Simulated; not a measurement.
A structure relaxed at PBE0-D4/def2-TZVP, charge 0, multiplicity 1:

Cartesian coordinates in Å:
```
B -1.373 -0.625 -0.648
N -0.213 -0.150 -0.035
C 0.288 -0.718 1.211
Si 0.731 1.163 -0.706
H -1.742 -0.124 -1.671
H -1.978 -1.528 -0.140
H -0.370 -1.523 1.540
H 1.296 -1.124 1.083
H 0.331 0.039 2.001
H 0.809 2.271 0.285
H 0.100 1.629 -1.959
H 2.119 0.691 -0.961
```

Give its formula and SMILES.

CH8BNSi, `BN(C)[SiH3]`.

Point group (tolerance 0.08 Å, 0.16 Å for H)?

Cs.

Summarise the bond lengths by kind.

1 × B–N 1.396 Å; 2 × B–H 1.197 to 1.200 Å; 1 × C–N 1.458 Å; 1 × N–Si 1.751 Å; 3 × C–H 1.090 to 1.095 Å; 3 × H–Si 1.479 to 1.488 Å.

All numbers were calculated with an electronic-structure code.

Wall-clock times of runs on this molecule (12 atoms): PBE0-D4/def2-TZVP relaxation, 52 s; PBE0-D4/def2-TZVP vibrational analysis, 3.8 min. They ran on 2 threads (processor not recorded). The program was a development build.
